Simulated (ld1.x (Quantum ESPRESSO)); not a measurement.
**LDA (PZ) TM dataset for oxygen, non-relativistic all-electron reference.**

The input file (ld1.x (Quantum ESPRESSO) 7.5):

```
&input
   title='O', zed=8., rel=0, dft='PZ', iswitch=3,
   config='[He] 2s2 2p3 3d-2',
   nld=3, rlderiv=2.20, eminld=-5.0, emaxld=5.0, deld=0.02
 /
 &inputp
   pseudotype=2, tm=.true., lloc=0,
   nlcc=.true., new_core_ps=.true., rcore=0.40,
   file_pseudopw='O.UPF', file_wfcaegen='ae.wfc', file_wfcncgen='nc.wfc', file_beta='beta', file_chi='chi'
 /
3
2P  2  1   3.00   0.00  1.95  1.95  0.0
3D  3  2  -2.00  -0.15  2.00  2.00  0.0
2S  1  0   2.00   0.00  0.65  0.65  0.0
 &test
   configts(1)='2s2 2p3'
 /
```

Command:

```bash
ld1.x < O.in > O.out
```

Output (shortened: banner, matrices, multipoles, cross overlaps and the repeated all-electron block are left out):

```
Program LD1 v.7.5
     --------------------------- All-electron run ----------------------------

     O

     atomic number is  8.00
     dft =PZ   lsd =0 sic =0 latt =0  beta=0.20 tr2=1.0E-14
     Exchange-correlation= PZ
                           (   1   1   0   0   0   0   0)
     mesh =1095 r(mesh) =  99.04343 a.u. xmin = -7.00 dx = 0.01250
     1 Ry =  13.60569312 eV

     n l     nl                  e(Ry)          e(Ha)          e(eV)
     1 0     1S 1( 2.00)       -38.9030       -19.4515      -529.3025
     2 0     2S 1( 2.00)        -2.8918        -1.4459       -39.3452
     2 1     2P 1( 3.00)        -1.8077        -0.9038       -24.5945

     final scf error:  2.0E-15 reached in  17 iterations

     Etot =    -147.719198 Ry,     -73.859599 Ha,   -2009.822082 eV

     Ekin =     147.070053 Ry,      73.535026 Ha,    2000.990005 eV
     Encl =    -343.524915 Ry,    -171.762458 Ha,   -4673.894578 eV
     Eh   =      63.367538 Ry,      31.683769 Ha,     862.159277 eV
     Exc  =     -14.631874 Ry,      -7.315937 Ha,    -199.076786 eV

     normalization and overlap integrals

     s(1S/1S) =  1.000000  <r> =   0.2008  <r2> =    0.0545  r(max) =   0.1298
     s(2S/2S) =  1.000000  <r> =   1.0919  <r2> =    1.4332  r(max) =   0.8569
     s(2P/2P) =  1.000000  <r> =   1.1088  <r2> =    1.5709  r(max) =   0.7753

     ------------------------ End of All-electron run ------------------------

     --------------------- Generating NC pseudopotential ---------------------

      Generating local pot.: lloc=0, matching radius rcloc =   0.6500

      Computing core charge for nlcc:

       r > 0.40 : true rho core
      Core charge pseudized with two Bessel functions
      Integrated core pseudo-charge :   1.08

      Wfc   2P  rcut= 1.955  Using Troullier-Martins method

      Wfc   3D  rcut= 2.005  Using Troullier-Martins method

     ------------------- End of pseudopotential generation -------------------

     Computing logarithmic derivative in   2.20192
     Computing logarithmic derivative in   2.20192
     Computing the partial wave expansion
       no projector for channel:   0
     R is outside the sphere for l=    1 j= 0.00
     R is outside the sphere for l=    2 j= 0.00

     ---------------------- Testing the pseudopotential ----------------------

     O

     atomic number is  8.00   valence charge is  6.00
     dft =PZ   lsd =0 sic =0 latt =0  beta=0.20 tr2=1.0E-14
     mesh =1095 r(mesh) =  99.04343 xmin = -7.00 dx = 0.01250

     n l     nl             e AE (Ry)        e PS (Ry)    De AE-PS (Ry)
     1 0     2S   1( 2.00)       -2.89182       -2.89182       -0.00000
     2 1     2P   1( 3.00)       -1.80766       -1.80766       -0.00000

     eps = 5.4E-16  iter =  9

     Etot =    -147.719198 Ry,     -73.859599 Ha,   -2009.822082 eV
     Etotps =   -32.554026 Ry,     -16.277013 Ha,    -442.920092 eV

     Ekin =      17.436405 Ry,       8.718202 Ha,     237.234371 eV
     Encl =     -56.250514 Ry,     -28.125257 Ha,    -765.327227 eV
     Ehrt =      20.132442 Ry,      10.066221 Ha,     273.915829 eV
     Ecxc =      -8.376457 Ry,      -4.188229 Ha,    -113.967506 eV
     (Ecc =      -2.765058 Ry,      -1.382529 Ha,     -37.620525 eV)
     Epseu=      -5.495902 Ry,      -2.747951 Ha,     -74.775559 eV

     ---------------------- End of pseudopotential test ----------------------
```

Generation and configuration tests took about 1.5 s on one core of a shared server CPU.
